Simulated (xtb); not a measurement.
xtb input (GFN2-xTB):

```bash
xtb mol.xyz --gfn 2 --sp --chrg 0 --uhf 5
```
mol.xyz:
```
2

Fe    -0.00000000    -0.00000000    -0.06270422
H      0.00000000     0.00000000     1.63030968
```

Output:

```
           -------------------------------------------------
          |                Calculation Setup                |
           -------------------------------------------------

           -------------------------------------------------
          |                 G F N 2 - x T B                 |
           -------------------------------------------------

        Reference                      10.1021/acs.jctc.8b01176
      * Hamiltonian:
        H0-scaling (s, p, d)           1.850000    2.230000    2.230000
        zeta-weighting                 0.500000
      * Dispersion:
        s8                             2.700000
        a1                             0.520000
        a2                             5.000000
        s9                             5.000000
      * Repulsion:
        kExp                           1.500000    1.000000
        rExp                           1.000000
      * Coulomb:
        alpha                          2.000000
        third order                    shell-resolved
        anisotropic                    true
        a3                             3.000000
        a5                             4.000000
        cn-shift                       1.200000
        cn-exp                         4.000000
        max-rad                        5.000000

          ...................................................
          :                      SETUP                      :
          :.................................................:
          :  # basis functions                  11          :
          :  # atomic orbitals                  10          :
          :  # shells                            4          :
          :  # electrons                         9          :
          :  max. iterations                   250          :
          :  Hamiltonian                  GFN2-xTB          :
          :  restarted?                      false          :
          :  GBSA solvation                  false          :
          :  PC potential                    false          :
          :  electronic temp.          300.0000000     K    :
          :  accuracy                    1.0000000          :
          :  -> integral cutoff          0.2500000E+02      :
          :  -> integral neglect         0.1000000E-07      :
          :  -> SCF convergence          0.1000000E-05 Eh   :
          :  -> wf. convergence          0.1000000E-03 e    :
          :  Broyden damping             0.4000000          :
          :  net charge                          0          :
          :  unpaired electrons                  5          :
          ...................................................

 iter      E             dE          RMSdq      gap      omega  full diag
   1     -3.2218453 -0.322185E+01  0.364E+01    1.69       0.0  T
   2     -3.2577942 -0.359489E-01  0.948E+00    0.46       1.0  T
   3     -3.1647252  0.930690E-01  0.255E+01    0.22       1.0  T
   4     -3.1648484 -0.123152E-03  0.253E+01    0.23       1.0  T
   5     -3.1625911  0.225727E-02  0.312E+01    0.23       1.0  T
   6     -3.2059063 -0.433152E-01  0.356E+01    0.90       1.0  T
[...]
 114     -3.2636070 -0.476840E-08  0.286E-03    0.58      24.7  T
 115     -3.2636070 -0.138483E-08  0.677E-04    0.58     104.4  T
 116     -3.2636070 -0.566969E-10  0.369E-04    0.58     191.5  T

   *** convergence criteria satisfied after 116 iterations ***

         #    Occupation            Energy/Eh            Energy/eV
      -------------------------------------------------------------
         1        1.8382           -0.3591855              -9.7739
         2        1.5809           -0.3579330              -9.7399
         3        1.5809           -0.3579330              -9.7399
         4        1.0000           -0.3305875              -8.9957
         5        1.0000           -0.3305875              -8.9957
         6        1.0000           -0.3221422              -8.7659
         7        1.0000           -0.1120613              -3.0493 (HOMO)
         8        0.0000           -0.0906705              -2.4673 (LUMO)
         9        0.0000           -0.0906705              -2.4673
        10                          0.6516995              17.7336
      -------------------------------------------------------------
                  HL-Gap            0.0213908 Eh            0.5821 eV
             Fermi-level           -0.2296590 Eh           -6.2493 eV

 SCC (total)                   0 d,  0 h,  0 min,  0.014 sec
 SCC setup                      ...        0 min,  0.000 sec (  0.561%)
 Dispersion                     ...        0 min,  0.000 sec (  0.212%)
 classical contributions        ...        0 min,  0.000 sec (  0.120%)
 integral evaluation            ...        0 min,  0.000 sec (  1.219%)
 iterations                     ...        0 min,  0.014 sec ( 96.448%)
 molecular gradient             ...        0 min,  0.000 sec (  0.899%)
 printout                       ...        0 min,  0.000 sec (  0.461%)

         :::::::::::::::::::::::::::::::::::::::::::::::::::::
         ::                     SUMMARY                     ::
         :::::::::::::::::::::::::::::::::::::::::::::::::::::
         :: total energy              -3.262725034269 Eh    ::
         :: gradient norm              0.025797039587 Eh/a0 ::
         :: HOMO-LUMO gap              0.582072888677 eV    ::
         ::.................................................::
         :: SCC energy                -3.263606978118 Eh    ::
         :: -> isotropic ES           -0.000925999611 Eh    ::
         :: -> anisotropic ES         -0.000423368408 Eh    ::
         :: -> anisotropic XC          0.015412608148 Eh    ::
         :: -> dispersion             -0.001036155795 Eh    ::
         :: repulsion energy           0.000881943849 Eh    ::
         :: add. restraining           0.000000000000 Eh    ::
         :: total charge              -0.000000000014 e     ::
         :::::::::::::::::::::::::::::::::::::::::::::::::::::

           -------------------------------------------------
          |                Property Printout                |
           -------------------------------------------------

    * Orbital Energies and Occupations

         #    Occupation            Energy/Eh            Energy/eV
      -------------------------------------------------------------
         1        1.8382           -0.3591855              -9.7739
         2        1.5809           -0.3579330              -9.7399
         3        1.5809           -0.3579330              -9.7399
         4        1.0000           -0.3305875              -8.9957
         5        1.0000           -0.3305875              -8.9957
         6        1.0000           -0.3221422              -8.7659
         7        1.0000           -0.1120613              -3.0493 (HOMO)
         8        0.0000           -0.0906705              -2.4673 (LUMO)
         9        0.0000           -0.0906705              -2.4673
        10                          0.6516995              17.7336
      -------------------------------------------------------------
                  HL-Gap            0.0213908 Eh            0.5821 eV
             Fermi-level           -0.2296590 Eh           -6.2493 eV

     #   Z          covCN         q      C6AA      α(0)
     1  26 Fe       0.704     0.406   299.009    50.340
     2   1 H        0.704    -0.406    56.472    11.937

 Mol. C6AA /au·bohr⁶  :        583.674405
 Mol. C8AA /au·bohr⁸  :      36328.157860
 Mol. α(0) /au        :         62.276782

Wiberg/Mayer (AO) data.
largest (>0.10) Wiberg bond orders for each atom

 ---------------------------------------------------------------------------
     #   Z sym  total        # sym  WBO       # sym  WBO       # sym  WBO
 ---------------------------------------------------------------------------
     1  26 Fe   0.609 --     2 H    0.609
     2   1 H    0.609 --     1 Fe   0.609
 ---------------------------------------------------------------------------

Topologies differ in total number of bonds
Writing topology from bond orders to xtbtopo.mol

molecular dipole:
                 x           y           z       tot (Debye)
 q only:        0.000       0.000      -1.298
   full:        0.000      -0.000      -0.652       1.658
molecular quadrupole (traceless):
                xx          xy          yy          xz          yz          zz
 q only:        1.922       0.000       1.922       0.000       0.000      -3.845
  q+dip:        1.865       0.000       1.865       0.000       0.000      -3.729
   full:        2.743       0.000       2.743      -0.000       0.000      -5.485

           -------------------------------------------------
          | TOTAL ENERGY               -3.262725034269 Eh   |
          | GRADIENT NORM               0.025797039587 Eh/α |
          | HOMO-LUMO GAP               0.582072888677 eV   |
           -------------------------------------------------

------------------------------------------------------------------------
Note: The following floating-point exceptions are signalling: IEEE_UNDERFLOW_FLAG IEEE_DENORMAL
normal termination of xtb
------------------------------------------------------------------------
 total:
 SCF:
```
